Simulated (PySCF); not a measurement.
In2(mu-Cl)2(Cl)4 (Cl6In2), SMILES [Cl][In]([Cl])[Cl].[Cl][In]([Cl])[Cl] (of the two monomers; the molecule is their bridged dimer), neutral, multiplicity 1. Atoms are numbered in the order given.

```xyz
8

In     1.8362     0.0000    -0.0003
In    -1.8362     0.0000    -0.0003
Cl     0.0000     1.7708    -0.0053
Cl     2.8943     0.0000    -2.0807
Cl     2.8812     0.0000     2.0868
Cl     0.0000    -1.7708    -0.0053
Cl    -2.8943     0.0000    -2.0807
Cl    -2.8812     0.0000     2.0868
```

Geometry optimised at B3LYP-D3(BJ)/def2-SVP. The isomer is the one that the SMILES or the coordinates give; other isomers of the formula were not compared. The def2 effective core potentials stand for the cores of In; spin–orbit coupling is left out.

Calculation: HF/def2-SVP (PySCF).

ESP charges are fitted to the potential on shells at 1.4 to 2.0 van der Waals radii. Atomic charges (e):

```csv
atom,Mulliken,Löwdin,ESP fit
In1,___,0.15,0.78
In2,___,0.15,0.78
Cl3,___,0.03,-0.23
Cl4,___,-0.09,-0.27
Cl5,___,-0.09,-0.28
Cl6,___,0.03,-0.23
Cl7,___,-0.09,-0.27
Cl8,___,-0.09,-0.28
```

Task: Complete the blanks. (An estimate is asked for; the answer gives what the named calculation found.)

Result: 
- In1, Mulliken: 1.07
- In2, Mulliken: 1.07
- Cl3, Mulliken: -0.39
- Cl4, Mulliken: -0.34
- Cl5, Mulliken: -0.34
- Cl6, Mulliken: -0.39
- Cl7, Mulliken: -0.34
- Cl8, Mulliken: -0.34
